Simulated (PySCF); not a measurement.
Computed properties of BH2Cl, SMILES BCl

BH2Cl, SMILES BCl. The structure is a stationary point at B3LYP-D3(BJ)/def2-TZVP. The values are those of a single conformer. All values are computed for the isolated molecule unless a solvent is named; none is compared with measurement here.

**Structure.** The optimised structure has C2v symmetry. All 6 harmonic modes at B3LYP-D3(BJ)/def2-TZVP (PySCF) are real, so it is a minimum.

**Vibrations.** The strongest infrared lines (harmonic, unscaled, degenerate partners summed) lie at 2731 cm⁻¹ (97 km/mol, H 87 %, B 13 %), 2619 cm⁻¹ (96 km/mol, H 96 %), 1227 cm⁻¹ (86 km/mol, H 86 %, B 14 %). The softest mode is at 820 cm⁻¹ and the zero-point energy is 13.3 kcal/mol.

**Electronic structure.** HF/def2-TZVPD (PySCF) places the frontier levels at -11.99 and 1.31 eV, a gap of 13.30 eV, and gives a dipole moment of 0.96 D and a mean polarisability of 28.0 bohr³.

**Excitations.** TDA-B3LYP/def2-TZVPD (PySCF) has S1 at 4.92 eV (252 nm, f = 0.000, dark); the most intense of the 10 singlets computed lies at 7.32 eV (f = 0.14). T1 (TDA) is at 4.53 eV, 0.39 eV under S1. No vertical singlet excitation falls in the visible range (under 3.1 eV).

**NMR.** GIAO shifts at HF/pcSseg-2 (PySCF) (non-relativistic, atoms alike by connectivity averaged): ¹H at 6.5 ppm against TMS; ¹¹B at 59.7 ppm against BF3. Without spin–orbit terms, shifts of atoms bonded to Cl or Br come out too high.
